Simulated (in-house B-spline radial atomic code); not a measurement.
Settings and results of a run for Cf IV (Cf3+). Method: scalar-relativistic (X2C) wB97X, spin-polarised, spherical fractional occupations, exact exchange averaged over the configuration, Fermi nucleus of rms radius 5.84348 fm. Calculated with an all-electron radial atomic-structure program (B-spline basis).

Command:
```bash
python run_scf.py task.json out
```
Settings (nuclear radius in fm, mass in u):
```
Z                98
configuration    [Rn] 5f9
hamiltonian      x2c
method           wb97x
spin_polarised   True
nucleus          fermi
rms_radius       5.84348
atomic_mass      251.07959
speed_of_light   137.035999084
exact_exchange   averaged over the configuration
```

Output (hartree, bohr):
```
 radial grid: 77 intervals, B-splines of order 8, outer radius 51.8919 bohr

 iter        energy (Eh)    residual
    1      -32929.143915    1.87e+00
    2      -32944.380915    7.78e-01
    3      -32955.921296    1.99e-01
    4      -32956.660318    7.29e-02
    5      -32956.752953    2.76e-02
    6      -32956.765279    6.09e-03
    7      -32956.765581    3.10e-03
    8      -32956.765921    4.17e-04
    9      -32956.765926    3.25e-05
   10      -32956.765927    5.37e-06
   11      -32956.765927    5.49e-07

 total energy                    -32956.76593
 kinetic                           41903.3439
 electron-nucleus                 -86444.3339
 Hartree                           12133.5066
 exact exchange                      -97.8888
 exchange-correlation               -451.3937

 orbital      occ     eigenvalue          <r>       <r^2>       <1/r>       r_max
 1s up      1.000     -4961.8410    0.0114132 0.000190879     162.974    0.006098
 1s down    1.000     -4961.8410    0.0114132 0.000190879     162.974    0.006098
 2s up      1.000      -952.5566    0.0508797  0.00314536     39.4226     0.04345
 2s down    1.000      -952.5558    0.0508795  0.00314533     39.4227     0.04345
 2p up      3.000      -780.8831    0.0483981  0.00289353     27.0284     0.03708
 2p down    3.000      -780.8822    0.0483979  0.00289349     27.0285     0.03708
 3s up      1.000      -246.8030     0.133549    0.020587     13.7262      0.1244
 3s down    1.000      -246.7747     0.133542    0.020585     13.7273      0.1244
 3p up      3.000      -199.5496     0.138624   0.0224312     10.5074      0.1279
 3p down    3.000      -199.5188     0.138615   0.0224288     10.5082      0.1279
 3d up      5.000      -159.0479     0.127742   0.0190756     9.37539      0.1053
 3d down    5.000      -159.0209      0.12773   0.0190721     9.37621      0.1053
 4s up      1.000       -66.3126      0.28872   0.0942752     5.74504      0.2764
 4s down    1.000       -66.2952      0.28874   0.0942835     5.74383      0.2764
 4p up      3.000       -50.7766     0.312056    0.110753     4.63894      0.2967
 4p down    3.000       -50.7615     0.312047    0.110738     4.63851      0.2967
 4d up      5.000       -35.5000      0.32459    0.121237     4.09901      0.3008
 4d down    5.000       -35.4825     0.324533    0.121177     4.09903      0.3008
 5s up      1.000       -16.1665      0.59151    0.391289     2.53874      0.5655
 5s down    1.000       -16.0819     0.590326     0.38969     2.54553      0.5651
 5p up      3.000       -11.1865     0.665435    0.497124     2.08328      0.6282
 5p down    3.000       -11.0766     0.663544    0.494291     2.09051      0.6273
 4f up      7.000       -20.3510     0.315762    0.115971     3.74044      0.2579
 4f down    7.000       -20.3187     0.315776    0.115956     3.73976       0.258
 5d up      5.000        -6.0344     0.775112     0.68228     1.72059       0.706
 5d down    5.000        -5.8840     0.772098    0.677213     1.72888      0.7036
 6s up      1.000        -3.3460        1.292     1.86461     1.05705       1.186
 6s down    1.000        -3.2272      1.30646     1.90804     1.04205       1.192
 6p up      3.000        -2.0890      1.57594     2.78426    0.825595       1.411
 6p down    3.000        -2.0089      1.60551     2.89057    0.806095       1.427
 5f up      7.000        -1.4205      1.10931     1.47788     1.18867      0.8657
 5f down    2.000        -1.2981      1.13436     1.56196     1.17274      0.8631
```

Cost of the run: 8 s on 1 thread of Intel(R) Xeon(R) Platinum 8488C, with other jobs on the host.

One-electron X2C: radii and densities carry no picture-change correction, so inner-shell <1/r> comes out high (for 1s by about 2 % at Z = 33, 5 % at 54, 10 % at 75, 30 % at 118) and <r> low.
